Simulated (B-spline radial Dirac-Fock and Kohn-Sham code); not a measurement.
X-ray scattering factor of Bk⁹²⁺

System: the Bk⁹²⁺ ion, [He] 2s2 2p1.

The run's input, task.json:

```json
{"items": [{
  "Z": 97,
  "q": 92,
  "cfg": [[1, 0, 2], [2, 0, 2], [2, 1, 1]],
  "A": 247,
  "rrms": 5.8153,
  "do": ["scatter"],
  "s": [0.0, 0.05, 0.1, 0.15, 0.2, 0.25, 0.3, 0.35, 0.4, 0.45, 0.5, 0.6, 0.7, 0.8, 0.9, 1.0, 1.1, 1.2, 1.4, 1.6, 1.8, 2.0, 2.5, 3.0, 3.5, 4.0, 5.0, 6.0],
  "pz": [0, 0.1, 0.2, 0.3, 0.4, 0.5, 0.6, 0.8, 1.0, 1.2, 1.4, 1.6, 1.8, 2.0, 2.5, 3.0, 4.0, 5.0, 7.0, 10.0, 15.0, 20.0, 30.0, 40.0, 60.0, 100.0],
  "hv_scatter": [5000, 8047.8, 10000, 17479.3, 20000, 30000, 50000, 1000000]
}]}
```

Launch: `python xray_run.py task.json out`

The computed values come from a radial finite-basis atomic code: relativistic Hartree-Fock (Dirac-Fock) wave functions, averaged over the configuration. f₀ is the Fourier transform of the spherical electron density, S the Waller-Hartree incoherent function, and s = sin θ/λ.

| s (Å⁻¹) | f₀ | S |
| --- | --- | --- |
| 0 | 5.000 | 0.000 |
| 0.05 | 5.000 | 0.000 |
| 0.1 | 4.999 | 0.001 |
| 0.15 | 4.998 | 0.003 |
| 0.2 | 4.997 | 0.005 |
| 0.25 | 4.996 | 0.007 |
| 0.3 | 4.994 | 0.010 |
| 0.35 | 4.992 | 0.014 |
| 0.4 | 4.989 | 0.018 |
| 0.45 | 4.986 | 0.023 |
| 0.5 | 4.983 | 0.029 |
| 0.6 | 4.975 | 0.041 |
| 0.7 | 4.967 | 0.056 |
| 0.8 | 4.956 | 0.073 |
| 0.9 | 4.945 | 0.091 |
| 1 | 4.932 | 0.113 |
| 1.1 | 4.918 | 0.136 |
| 1.2 | 4.903 | 0.161 |
| 1.4 | 4.868 | 0.217 |
| 1.6 | 4.829 | 0.280 |
| 1.8 | 4.785 | 0.349 |
| 2 | 4.737 | 0.425 |
| 2.5 | 4.600 | 0.637 |
| 3 | 4.441 | 0.874 |
| 3.5 | 4.266 | 1.124 |
| 4 | 4.078 | 1.378 |
| 5 | 3.686 | 1.867 |
| 6 | 3.297 | 2.295 |

f₀ starts at the number of electrons, 5. The sum of ⟨r²⟩ over the electrons is 0.009327 bohr².
